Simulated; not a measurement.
CH$_{3}$Si, charge +1, singlet, geometry from GFN2-xTB (a state made from the parent by changing its charge).

Input for the program:
Input:
```yaml
crystal:
  periodic: [false, false, false]
  atoms:
    - {symbol: C, position_ang: [-1.13716140, 0.13829915, 0.00803847]}
    - {symbol: Si, position_ang: [0.58617086, -0.07128885, -0.00414358]}
    - {symbol: H, position_ang: [-1.81304633, -0.69659217, 0.17657780]}
    - {symbol: H, position_ang: [-1.59552052, 1.11113481, -0.15248302]}
    - {symbol: H, position_ang: [2.02514325, -0.24629361, -0.01431551]}
basis:
  gaussian:
    orbitals: def2-SV_P_.json
hamiltonian:
  xc: r2scan
total_charge: 1
```
The basis file holds def2-SV(P) in the JSON format of the Basis Set Exchange.

### Question
What does this run give for the total energy, number of basis functions?

### Answer

The total energy is -328.789996 Ha and the number of basis functions comes out as 38.
